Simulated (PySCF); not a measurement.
# Rf(69+): ionisation energy

Rf(69+) [Ar] 3d10 4s2 4p5 (2P) → Rf(70+) [Ar] 3d10 4s2 4p4 (3P), as a difference of total energies. Calculation: PySCF 2.14, in an uncontracted even-tempered set (17 s from 12 bohr⁻², ratio 2.5; 14 p from 16 bohr⁻², ratio 2.5; 7 d from 28 bohr⁻², ratio 2.5; 4 f from 76 bohr⁻², ratio 2.7; 4 g from 110 bohr⁻², ratio 2.7); scalar relativity by spin-free X2C-1e. Correlated levels: outer shells: [Ne] frozen; virtual orbitals above 40 to 60 times the deepest correlated orbital energy dropped. The calculations carry no spin-orbit coupling.

```csv
method,ionisation energy (eV)
UHF,5376.4
LDA,5379.6
PBE,5378.8
PBE0,5378.7
M06-2X,5378.4
B97-3,5378.7
SCS-MP2 (outer shells),5378.0
```

Estimate what MP2 (outer shells) gives.

5378.2 eV, closest to SCS-MP2 (outer shells) among the rows shown.

Estimate what r2SCAN gives.

5378.9 eV, closest to PBE among the rows shown.

Spin-orbit coupling is strong in these open shells (close to jj coupling). The scalar numbers leave it out and a first-order estimate fails, so it can dominate the gap to the real levels.

Breit and QED terms and the two-electron picture change are absent.

For comparison: 5210 ± 50 eV (theoretical estimate listed by NIST; NIST Atomic Spectra Database, ionization energies).
